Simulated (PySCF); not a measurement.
**Question.** Write Cartesian coordinates for `OB(O)c1ccc([O][GeH3])cc1` as optimised with PBE0-D3(BJ)/def2-SVP.

**Answer.** 
```
atom  x, y, z in Å
O1    -4.3291   -0.2596   -0.6006
B2    -3.3632    0.4492    0.0600
O3    -3.6406    1.4514    0.9498
C4    -1.8707    0.0982   -0.2169
C5    -0.8323    0.7943    0.4170
C6     0.5045    0.4935    0.1736
C7     0.8411   -0.5287   -0.7243
O8     2.1086   -0.8751   -1.0148
Ge9    3.5825   -0.1452   -0.2822
C10   -0.1852   -1.2380   -1.3659
C11   -1.5126   -0.9247   -1.1126
H12   -5.2344   -0.0102   -0.3977
H13   -4.5741    1.6322    1.0871
H14   -1.0801    1.5946    1.1193
H15    1.2885    1.0599    0.6849
H16    3.6335    1.3507   -0.6377
H17    4.7110   -0.9370   -0.9470
H18    3.5389   -0.3528    1.2413
H19    0.0948   -2.0320   -2.0609
H20   -2.3020   -1.4851   -1.6205
```

Any rigid rotation of these coordinates is as good. Atoms count from 1 in this order. Ge9 (germanium bonded to O and 3 H) is distorted tetrahedral (angles from 102.5° to 112.4°). O8 (oxygen bonded to C and Ge) is bent (angle 125.4°). Of the pairs four or more bonds apart, O3···H14 is among the closest relative to their van der Waals radii: 2.57 Å, 94 % of the sum of Bondi's values. B2 (three-coordinate boron) is planar (angles 123.4°, 118.3° and 118.3°, sum 360.0°, 0.00 Å off the plane of its three neighbours).

Bonds between heavy atoms (Å): O1–B2 1.368, B2–O3 1.369, B2–C4 1.558, C4–C5 1.402, C5–C6 1.392, C6–C7 1.402, C7–O8 1.346, O8–Ge9 1.800, C7–C10 1.403, C10–C11 1.387, C4–C11 1.406.

Computed, not measured: PBE0-D3(BJ)/def2-SVP geometry optimisation, gas phase (PySCF).

Whether it is a minimum is left open (no frequencies). One conformer, not necessarily the lowest (H–O1–B2–O3 0°, O1–B2–O3–H 0°, C6–C7–O8–Ge9 2°).

The run took 2.3 min on an x86-64 server with one thread, shared host. That covers the optimisation of the geometry.
